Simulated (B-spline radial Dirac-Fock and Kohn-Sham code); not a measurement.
**Form factor and incoherent scattering function of Pb¹⁸⁺**

System: Pb¹⁸⁺, configuration [Kr] 4d10 4f14 5s2 5p2.

The run's input, task.json:

```json
{"items": [{
  "Z": 82,
  "q": 18,
  "cfg": [[1, 0, 2], [2, 0, 2], [2, 1, 6], [3, 0, 2], [3, 1, 6], [3, 2, 10], [4, 0, 2], [4, 1, 6], [4, 2, 10], [4, 3, 14], [5, 0, 2], [5, 1, 2]],
  "A": 208,
  "rrms": 5.5012,
  "do": ["scatter"],
  "s": [0.0, 0.08, 0.1, 0.12, 0.14, 0.17, 0.2, 0.25, 0.3, 0.36, 0.43, 0.52, 0.63, 0.76, 0.92, 1.11, 1.34, 1.62, 1.95, 2.36, 2.85, 3.44, 4.15],
  "pz": [0, 0.1, 0.2, 0.3, 0.4, 0.5, 0.6, 0.8, 1.0, 1.2, 1.4, 1.6, 1.8, 2.0, 2.5, 3.0, 4.0, 5.0, 7.0, 10.0, 15.0, 20.0, 30.0, 40.0, 60.0, 100.0],
  "hv_scatter": [1000, 2000, 8047.8, 17479.3, 20000, 50000, 100000, 500000]
}]}
```

Launch: `python xray_run.py task.json out`

Calculated with an atomic code on a B-spline grid, using Dirac-Fock orbitals of the configuration average with a finite nucleus. f₀ is the Fourier transform of the spherical electron density, S the Waller-Hartree incoherent function, and s = sin θ/λ. The electron scattering factor follows from the Mott-Bethe formula f_e = 0.023934 Å⁻¹·(Z − f₀)/s².

```
s (Å⁻¹)      f₀       S  f_e (Å)
      0  64.000   0.000        –
   0.08  63.515   0.440   69.127
    0.1  63.246   0.682   44.886
   0.12  62.920   0.971   31.713
   0.14  62.538   1.305   23.765
   0.17  61.868   1.882   16.672
    0.2  61.087   2.537   12.513
   0.25  59.563   3.766    8.592
    0.3  57.803   5.112    6.435
   0.36  55.449   6.805    4.903
   0.43  52.477   8.798    3.822
   0.52  48.492  11.289    2.966
   0.63  43.660  14.161    2.312
   0.76  38.338  17.321    1.809
   0.92  32.649  20.911    1.396
   1.11  27.214  24.768    1.064
   1.34  22.361  28.897    0.795
   1.62  18.455  33.334    0.580
   1.95  15.655  37.915    0.418
   2.36  13.370  42.534    0.295
   2.85  11.078  46.549    0.209
   3.44   8.653  49.920    0.148
   4.15   6.589  52.820    0.105
```

f₀ starts at the number of electrons, 64, and has fallen to half at s ≈ 0.94 Å⁻¹. The sum of ⟨r²⟩ over the electrons is 10.35 bohr². For an ion f_e diverges as s goes to zero, because of the net charge.
